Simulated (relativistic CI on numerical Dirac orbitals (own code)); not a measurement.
N to Mc: a trend down a group

These numbers are calculated, not measured: Dirac-Coulomb-Breit CI, orbitals from a KLI potential per configuration, a model potential for QED, valence Slater integrals scaled by 0.85 (own radial code, finite nucleus).

Each species is treated in one configuration, given outside its closed core. Radial values are for the open shell of highest l, unscaled and averaged over j; ζ includes the Breit term. Labels give the leading LS character, summed over repeated terms.

```csv
Ion,Configuration,Its lowest level,LS weight (%),Next level,E (cm⁻¹),g_J,g√(J(J+1)),⟨r⟩ (bohr),⟨r²⟩ (bohr²)
N,2p³,⁴S°3/2,100,²D°5/2,19034,2.002,3.88,1.456,2.751
P,3p³,⁴S°3/2,100,²D°3/2,12678,2.002,3.88,2.385,6.807
As,4p³,⁴S°3/2,100,²D°3/2,11852,1.999,3.87,2.576,7.841
Sb,5p³,⁴S°3/2,97,²D°3/2,9999,1.978,3.83,2.953,10.13
Bi,6p³,⁴S°3/2,63,²D°3/2,11971,1.684,3.26,3.074,10.98
Mc,7p³,J = 3/2 (mixed),45,⁴S°3/2,38307,1.395,2.70,3.253,12.52
```

With one configuration, terms of near-neutral atoms and ions can be 10 to 25 % off, and close levels can change places.

Cost: 6 timed runs behind this took 0.06 to 0.23 s of wall time each (median 0.1 s), on one thread (processor not recorded).
